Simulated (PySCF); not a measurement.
# How methods differ on the ionisation energy of Ra⁷⁴⁺

Ra⁷⁴⁺ [Ne] 3s2 3p2 (3P) → Ra⁷⁵⁺ [Ne] 3s2 3p1 (2P), as a difference of total energies. Computed with PySCF 2.14 in an uncontracted even-tempered set (17 s from 25 bohr⁻², ratio 2.5; 12 p from 32 bohr⁻², ratio 2.5; 4 d from 120 bohr⁻², ratio 2.7; 4 f from 180 bohr⁻², ratio 2.7), with scalar relativity by spin-free X2C-1e. Correlated levels: outer shells: 1s2 frozen; virtual orbitals above 40 to 60 times the deepest correlated orbital energy dropped. The calculations carry no spin-orbit coupling.

```
                method  ionisation energy (eV)
                   UHF                  9623.6
    MP2 (outer shells)                  9624.5
SCS-MP2 (outer shells)                  9624.2
   CCSD (outer shells)                  9624.5
CCSD(T) (outer shells)                  9624.5
```

Spin-orbit coupling is strong in these open shells (close to jj coupling). The scalar numbers leave it out and a first-order estimate fails, so it can dominate the gap to the real levels.

Breit and QED terms and the two-electron picture change are absent.

For comparison: 10190 ± 90 eV (theoretical estimate listed by NIST; NIST Atomic Spectra Database, ionization energies).
